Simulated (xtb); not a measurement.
C6H11O2, doublet, geometry from GFN2-xTB.

Input for xtb:
```
$ xtb mol.xyz --gfn 0 --uhf 1 --etemp 10 --json

# file mol.xyz
19

C     -2.43892695     0.73525158    -1.20292531
C     -2.68613443    -0.47005965    -0.30645903
C     -1.41213080    -1.32036800    -0.13220164
C     -0.34023799    -0.58244925     0.56145168
O      0.80244250    -0.32971528    -0.10352844
C      1.77923886     0.41022206     0.47069981
C      2.96104545     0.54625189    -0.44912569
O      1.68008295     0.88713365     1.57830160
H     -3.34995736     1.31769669    -1.31784557
H     -2.10743846     0.41702231    -2.18898452
H     -1.67239038     1.37620481    -0.77351093
H     -3.02552388    -0.13496139     0.67498953
H     -3.46778046    -1.09740177    -0.73876555
H     -1.68083452    -2.21165249     0.44653091
H     -1.04558782    -1.63837641    -1.10936420
H     -0.44991665    -0.17053343     1.55160854
H      2.81166249    -0.04580252    -1.34643175
H      3.09022132     1.59376922    -0.71487885
H      3.86021744     0.22159643     0.06982802
```

**Question.** What does this run give for the total energy (a free energy at this electronic temperature), partial charges in atom order?

**Answer.** 
The total energy (a free energy at this electronic temperature) is -25.300586 Ha and the partial charges in atom order is C1 -0.36, C2 -0.11, C3 -0.15, C4 0.07, O5 -0.42, C6 0.65, C7 -0.49, O8 -0.59, H9 0.13, H10 0.14, H11 0.16, H12 0.09, H13 0.08, H14 0.08, H15 0.12, H16 0.12, H17 0.17, H18 0.16, H19 0.17.
